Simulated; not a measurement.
Dispersion coefficients C6 (hartree bohr^6) between ground-configuration atoms and ions, from the Casimir-Polder integral (3/pi) of alpha_A(iw) alpha_B(iw). All-electron calculation, non-relativistic Kohn-Sham, LB94 model potential, spin-polarised, spherical densities, point nucleus; open shells are filled with parallel spins first (spin-orbit coupling, left out, can overturn this in heavy ions). Program: a radial shooting solver on a logarithmic mesh with Libxc functionals. Response by self-consistent Sternheimer equations with the Hartree and adiabatic LDA kernel. For heavy and open-shell atoms this level of theory can miss by tens of per cent.

C6,Te+,Sc+,Mg+,Ni,Cl2+,Xe+,Rb3+,Mg2+
Te+,191.2,,,,,,,
Sc+,211.0,281.7,,,,,,
Mg+,128.4,172.5,106.1,,,,,
Ni,214.9,267.7,164.2,261.6,,,,
Cl2+,62.74,64.15,38.53,66.84,21.43,,,
Xe+,172.6,182.9,110.6,188.6,57.84,157.5,,
Rb3+,59.47,58.44,34.75,61.48,20.80,55.50,20.63,
Mg2+,7.918,7.044,4.066,7.577,2.919,7.616,3.114,0.6014

Static polarisabilities (bohr^3): Te+ ([Kr] 4d10 5s2 5p3) 22.63, Sc+ ([Ar] 3d1 4s1) 46.64, Mg+ ([Ne] 3s1) 27.36, Ni ([Ar] 3d8 4s2) 36.78, Cl2+ ([Ne] 3s2 3p3) 5.960, Xe+ ([Kr] 4d10 5s2 5p5) 18.18, Rb3+ ([Ar] 3d10 4s2 4p4) 5.049, Mg2+ ([Ne]) 0.4979. The combination rule 2 Ca Cb / ((alpha_b/alpha_a) Ca + (alpha_a/alpha_b) Cb) gives 20.80 for Cl2+-Rb3+, against 20.80 from the integral.

Run times: 8 timed runs behind this took 0.29 to 1.4 s of wall time each (median 0.73 s), on one thread (processor not recorded).
